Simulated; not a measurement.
Results of a calculation; reference values are marked as such.
Tm35+, 34 electrons, occupied as [Ar] 3d10 4s2 4p4. Level of theory: scalar-relativistic Kohn-Sham, exchange-only B88, spin-polarised, spherical densities, finite nucleus; open shells are filled with parallel spins first (spin-orbit coupling, left out, can overturn this in heavy ions); Fermi nuclear charge, rms radius 5.2256 fm (a radial shooting solver on a logarithmic mesh with Libxc functionals).

Normalised radial functions P(r) = r R(r), r in bohr:

| r | 3d down | 4p up | 4p down |
|---|---|---|---|
| 0.002148 | 0.0002 | 0.0150 | 0.0150 |
| 0.002753 | 0.0004 | 0.0228 | 0.0228 |
| 0.0035 | 0.0008 | 0.0341 | 0.0341 |
| 0.004449 | 0.0016 | 0.0507 | 0.0507 |
| 0.005656 | 0.0030 | 0.0751 | 0.0751 |
| 0.00719 | 0.0058 | 0.1103 | 0.1103 |
| 0.00914 | 0.0110 | 0.1599 | 0.1599 |
| 0.01162 | 0.0207 | 0.2280 | 0.2280 |
| 0.01477 | 0.0387 | 0.3176 | 0.3177 |
| 0.01878 | 0.0711 | 0.4286 | 0.4288 |
| 0.02387 | 0.1280 | 0.5542 | 0.5544 |
| 0.03035 | 0.2243 | 0.6749 | 0.6751 |
| 0.03889 | 0.3867 | 0.7550 | 0.7552 |
| 0.04943 | 0.6269 | 0.7320 | 0.7321 |
| 0.06284 | 0.9632 | 0.5465 | 0.5465 |
| 0.07989 | 1.3845 | 0.1628 | 0.1625 |
| 0.1016 | 1.8339 | -0.3737 | -0.3743 |
| 0.1291 | 2.1981 | -0.8876 | -0.8880 |
| 0.1641 | 2.3319 | -1.0911 | -1.0909 |
| 0.2086 | 2.1309 | -0.7288 | -0.7272 |
| 0.2652 | 1.6216 | 0.1822 | 0.1855 |
| 0.3372 | 0.9839 | 1.2170 | 1.2195 |
| 0.4321 | 0.4359 | 1.7632 | 1.7613 |
| 0.5493 | 0.1377 | 1.4986 | 1.4970 |
| 0.6983 | 0.0275 | 0.8132 | 0.8152 |
| 0.8877 | 0.0031 | 0.2701 | 0.2726 |
| 1.128 | 0.0002 | 0.0501 | 0.0510 |
| 1.435 | 0.0000 | 0.0045 | 0.0047 |

3d down: eigenvalue -2864.0 eV, 0 radial nodes, <r> = 0.196 bohr, 90 % of the charge inside 0.303 bohr. 4p up: eigenvalue -1541.9 eV, 2 radial nodes at r = 0.0864, 0.255 bohr, <r> = 0.456 bohr, 90 % of the charge inside 0.649 bohr. 4p down: eigenvalue -1533.7 eV, 2 radial nodes at r = 0.0863, 0.254 bohr, <r> = 0.456 bohr, 90 % of the charge inside 0.650 bohr.

Timing: the calculation behind this needed 0.17 s of wall time on one thread (processor not recorded).
